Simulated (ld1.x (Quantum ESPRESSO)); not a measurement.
Values are calculated unless marked as measured or tabulated.
Hardness and transferability of assorted potentials

Generated with ld1.x 7.5 (TM, RRKJ, ultrasoft, PAW), atompaw 4.2 or ONCVPSP 4.0.1. The cutoff is in Ry: for ld1.x and atompaw files where the sum of valence levels is converged to 10 mRy in a Bessel basis, for ONCV files where the hardest occupied wave has 1 mHa per electron of residual kinetic energy. The error is the largest all-electron minus pseudo excitation energy over each file’s own test configurations (ionisations up to +4, promotions, holes and added fractions of an electron), all of which were solved. The labels leave out finer settings (local radius, basis sizes, second energies), which also bear on the numbers. Spin-polarised tests are not counted. The rows are a selection from randomly drawn settings: files with unsolved tests, undetermined cutoffs or missed reference levels are left out.

```tsv
element	potential	cutoff (Ry)	largest error (meV)	bound ghosts
Mg	TM, LDA (PZ), scalar-relativistic, rc 2.55/3.80/3.85 (spd), local smoothed, core correction no, reference 3s2 3p0	6	+108	none
Mg	RRKJ, PBE, scalar-relativistic, rc 1.00/0.95 (sp), local smoothed, core correction no, reference 2s2 2p6 3s0 3p0	160	+269	none
Fe	TM semilocal, LDA (PZ), scalar-relativistic, rc 1.60/1.95/1.65 (spd), local p, core correction no, reference 3d6 4s0 4p0	100	-729	none
Co	PAW, LDA (PZ), scalar-relativistic, rc 1.25/1.20/1.45 (spd), local smoothed, core correction yes, reference 3s2 3p6 3d7 4s1.75 4p0.25	70	-3.6	none
Ni	RRKJ, BLYP, scalar-relativistic, rc 0.95/1.00/1.25 (spd), local d, core correction no, reference 3s2 3p6 3d8 4s0 4p0	160	-748	none
Np	TM semilocal, PBE, scalar-relativistic, rc 3.15/2.05/3.30/1.76 (spdf), local f, core correction no, reference 5f4 6p6 6d1.5 7s1.5 7p0	90	-62	none
```

**Question.** Fill in the row for Al: PAW, LDA (PZ), scalar-relativistic, rc 1.90/1.95 (sp), local smoothed, core correction yes, reference 3s2 3p1.

**Answer.** cutoff 8 Ry, largest error -26 meV, bound ghosts: none.

**Question.** Fill in the row for Li: RRKJ, PBEsol, scalar-relativistic, rc 2.25/4.20/3.35 (spd), local s, core correction no, reference 2s1 2p0.

**Answer.** cutoff 6 Ry, largest error -3.9 meV, bound ghosts: none.

**Question.** Fill in the row for Be: TM, PBE, scalar-relativistic, rc 1.35/3.70/4.05 (spd), local smoothed, core correction no, reference 2s2 2p0.

**Answer.** cutoff 12 Ry, largest error -115 meV, bound ghosts: none.

Timing: 9 timed runs behind this took 0.51 to 7 s of wall time each (median 1.4 s), on one thread (processor not recorded).
